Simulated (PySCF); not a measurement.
Ligands exchanged one at a time, Si OCH3-I. Isolated molecules, 0 K electronic values unless said otherwise. One relaxed conformer stands for each flexible species; it need not be the lowest. Strings in code marks are SMILES.

The numbers are results of PySCF 2.14.0 with M06-2X/def2-TZVP // PBE0-D3(BJ)/def2-SVP, not measurements. All candidates: neutral, multiplicity 1. Delta-SCF ions had no search for a lower state. 

| Quantity | Value |
|---|---|
| HOMO | -8.68 eV |
| HOMO–LUMO gap | 8.31 eV |
| vertical ionisation energy (Delta-SCF) | 9.62 eV |

Problem. Name which member has these values.
(A) `CO[Si](I)(I)I` (C–O–Si–I torsion 60°)
(B) `CO[Si](I)(OC)OC`
(C) `I[Si](I)(I)I`
(D) `CO[Si](I)(I)OC` (C–O–Si–I torsion 180°, I–Si–O–C torsion -62°)

Solution. D, `CO[Si](I)(I)OC` (C–O–Si–I torsion 180°, I–Si–O–C torsion -62°). The others give `CO[Si](I)(I)I` (C–O–Si–I torsion 60°): -8.72 eV, 7.34 eV, 9.66 eV; `CO[Si](I)(OC)OC`: -8.81 eV, 9.86 eV, 9.66 eV; `I[Si](I)(I)I`: -8.87 eV, 6.78 eV, 9.75 eV
